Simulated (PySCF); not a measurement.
F$_{2}$Mn, sextet, at a GFN2-xTB geometry (such geometries of metal compounds can be far from the true shape).

The PySCF input:
```python
from pyscf import gto, scf, dft

mol = gto.M(
    atom='''
Mn    0.00978932    0.00026683   -0.00171777
F    -0.24180904    1.28198867   -1.09896899
F     0.21461649   -1.28272985    1.10374058
''',
    basis='6-31g',
    spin=5,
    verbose=3,
)

mf = dft.UKS(mol)
mf.xc = 'camb3lyp'
mf.kernel()
```

Q: What does this run give for the <S^2>, dipole moment, nuclear repulsion energy?

A: 
```json
{
 "<S^2>": "8.759",
 "dipole_moment": "0.11 D",
 "nuclear_repulsion_energy": "152.1569 Eh"
}
```

These values belong to the state on which the SCF converged, which isn't shown to be the lowest.
